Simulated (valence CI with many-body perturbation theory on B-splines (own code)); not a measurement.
**E1 transitions of Mt46+**

Level of theory: relativistic CI+MBPT: three valence electrons over a frozen Dirac-Fock core [Kr] 4d10 4f14, radial functions for each j: 11 s, 11 p, 10 d, 8 f, 5 g, 2 h, with the one-electron correlation potential Σ1 (screened to all orders), the two-electron term Σ2, the three-electron term Σ3, Breit, model QED; selected single and double excitations, second order for the rest, scaled by the run's own slope (own B-spline code, finite nucleus).

The last digits are not significant, and no measured levels were compared; by estimate large intervals hold to a few tenths of a per cent, small ones and those within an open d or f shell to about a per cent. The list stops below the first excitations out of the core. The start configuration was taken from a lighter ion of the sequence.

Lines 1 to 9 of 9 in falling wavelength, among levels below 358.36 eV, chosen from the strongest by gf and those to the six lowest levels. Wavelengths and rates use the calculated energies. Electric multipoles are in the length gauge with retardation, E1 and E2 with the static RPA response of the core. Weak lines are less certain than strong ones. Lines between different terms over intervals too small for the method are left out, as are lines whose strength nearly cancels. The highest levels of a list are the least certain.

Levels are named by their leading jj configuration (3d3/2^4 stands for four electrons in 3d with j = 3/2), which in mixed levels can hold well under half, so a name can repeat and another be missing. Letters in brackets count levels of one name in rising energy.

| λ vac (nm) | Upper | Lower | A (s⁻¹) | S (a.u.) with core polarisation | S without |
| --- | --- | --- | --- | --- | --- |
| 13.16 | (5s 5p1/2 5p3/2) J=3/2 [a] | (5s^2 5p3/2) J=3/2 | 4.74e+09 | 2.13e-02 | 2.48e-02 |
| 12.20 | (5s 5p1/2 5p3/2) J=5/2 | (5s^2 5p3/2) J=3/2 | 2.69e+10 | 1.45e-01 | 1.68e-01 |
| 11.69 | (5s 5p1/2^2) J=1/2 | (5s^2 5p1/2) J=1/2 | 6.14e+10 | 9.68e-02 | 1.12e-01 |
| 11.21 | (5s 5p1/2 5p3/2) J=3/2 [b] | (5s^2 5p3/2) J=3/2 | 3.81e+10 | 1.06e-01 | 1.23e-01 |
| 11.15 | (5s 5p1/2 5p3/2) J=1/2 | (5s^2 5p3/2) J=3/2 | 4.35e+10 | 5.95e-02 | 6.91e-02 |
| 10.19 | (5s^2 5p3/2) J=3/2 | (5s 5p1/2^2) J=1/2 | 1.44e+08 | 3.00e-04 | 3.44e-04 |
| 3.851 | (5s 5p1/2 5p3/2) J=3/2 [a] | (5s^2 5p1/2) J=1/2 | 3.88e+10 | 4.37e-03 | 5.00e-03 |
| 3.664 | (5s 5p1/2 5p3/2) J=3/2 [b] | (5s^2 5p1/2) J=1/2 | 2.29e+12 | 2.22e-01 | 2.54e-01 |
| 3.657 | (5s 5p1/2 5p3/2) J=1/2 | (5s^2 5p1/2) J=1/2 | 3.40e+12 | 1.64e-01 | 1.88e-01 |

Timing: the run behind this took 2.4 min on one thread of Arm Neoverse N1. The host was shared with other jobs, which can slow a run.
